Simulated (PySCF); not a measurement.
A parent and its derivatives

Level of theory: PySCF, TDDFT CAM-B3LYP/def2-SVPD, vertical, gas phase, core orbitals frozen in the response. Geometries: GFN2-xTB; one conformer of each isolated species. Triplets are in the Tamm–Dancoff approximation. 'Strongest' means the level of largest summed f among the lowest 8 singlets; it needn't be the same kind of state in each.

Parent: `CC#CC(=O)Cl`, with lowest singlet excitation energy 4.46 eV, lowest triplet energy 4.09 eV, S1–T1 gap 0.37 eV, oscillator strength of the strongest level 0.19, LUMO energy -1.09 eV. Its spectrum: 4.46 eV (f 0.000); 4.93 eV (f 0.000); 5.63 eV (f 0.123); 6.27 eV (f 0.000); 6.39 eV (f 0.026).

Shifts from the parent:

| change | SMILES | Δ S1 (eV) | Δ T1 (eV) | Δ S1−T1 (eV) | Δ f (strongest) | Δ LUMO (eV) |
| --- | --- | --- | --- | --- | --- | --- |
| propynyl replaced by CH3 | CC(=O)Cl | +0.73 | +0.58 | +0.15 | +0.13 | +1.09 |
| propynyl replaced by CF2CH3 | CC(F)(F)C(=O)Cl | +0.44 | +0.27 | +0.17 | +0.08 | +0.27 |
| propynyl replaced by iPr | CC(C)C(=O)Cl | +0.70 | +0.55 | +0.14 | -0.07 | +1.16 |
| propynyl replaced by CH(CH3)F | C[C@H](F)C(=O)Cl | +0.66 | +0.51 | +0.15 | -0.11 | +0.74 |
| propynyl replaced by nBu | CCCCC(=O)Cl | +0.75 | +0.61 | +0.14 | -0.08 | +1.20 |

(1) Predict the same shifts for this change: propynyl replaced by H (`O=CCl`).

Answers

(1) Δ lowest singlet excitation energy +0.52 eV, Δ lowest triplet energy +0.32 eV, Δ S1–T1 gap +0.20 eV, Δ oscillator strength of the strongest level +0.11, Δ LUMO energy +0.63 eV. Spectrum: 249 nm (f 0.000); 189 nm (f 0.000); 174 nm (f 0.039); 148 nm (f 0.001); 147 nm (f 0.000). All changes raise S1, and it rises most with propynyl replaced by nBu (+0.75 eV). S1 is simply the lowest singlet of each species and needn't be the same kind of state throughout. Over these 6 changes the shifts of S1 and of the HOMO–LUMO gap correlate with r = 0.76.

Lowest levels of each derivative:
- `O=CCl`: 4.98 eV (f 0.000); 6.57 eV (f 0.000); 7.12 eV (f 0.039)
- `CC(=O)Cl`: 5.19 eV (f 0.000); 6.74 eV (f 0.000); 7.12 eV (f 0.015)
- `CC(F)(F)C(=O)Cl`: 4.91 eV (f 0.001); 6.42 eV (f 0.002); 6.97 eV (f 0.031)
- `CC(C)C(=O)Cl`: 5.16 eV (f 0.000); 6.70 eV (f 0.000); 7.08 eV (f 0.009)
- `C[C@H](F)C(=O)Cl`: 5.13 eV (f 0.000); 6.76 eV (f 0.000); 7.10 eV (f 0.013)
- `CCCCC(=O)Cl`: 5.22 eV (f 0.000); 6.67 eV (f 0.000); 7.10 eV (f 0.011)

Time and hardware: 7 timed runs behind this (TDDFT CAM-B3LYP/def2-SVPD; inputs of 4 to 16 atoms) took 2.7 s to 2 min of wall time each (median 34 s), on one thread of Arm Neoverse V1 or Arm Neoverse V2 (where recorded). Some hosts were shared with other jobs, which can slow a run.
